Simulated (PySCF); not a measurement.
Ga(F)2(OH)(OH2) (F₂GaH₃O₂), SMILES O.[OH][Ga]([F])[F] (of its parts, which are bonded in the computed structure), neutral, multiplicity 1. Atoms are numbered in the order given.

```xyz
8

Ga     0.1689    -0.0648    -0.1258
F      0.9719     1.4431     0.2956
F      0.9911    -1.5388     0.3324
O     -1.0112    -0.0706    -1.4680
H     -0.9314    -0.8127    -2.0744
O     -1.3297     0.3277     1.2294
H     -2.1031     0.4157     0.6486
H     -1.1402     1.2108     1.5821
```
Charge 0, spin multiplicity 1.

Geometry: PBE0-D3(BJ)/def2-SVP. The structure was generated by enumeration; whether it is a known compound was not checked. The values are those of a single conformer.

Calculation: PBE/pcSseg-1 run with PySCF.

GIAO shieldings, no solvent; atoms listed in one row are averaged. δ = σ(ref) − σ: ¹⁹F against CFCl3 (σ = 133.6 ppm); ¹⁷O against H2O (σ = 334.3 ppm); ¹H against TMS (σ = 31.49 ppm), references at their B3LYP-D3(BJ)/def2-TZVP geometries, non-relativistic.

```csv
nucleus,atoms,count,δ (ppm)
¹⁹F,F3,1,-220.6
¹⁹F,F2,1,-223.4
¹⁷O,O6,1,51.3
¹⁷O,O4,1,25.0
¹H,H7,1,3.27
¹H,H8,1,3.07
¹H,H5,1,1.19
```
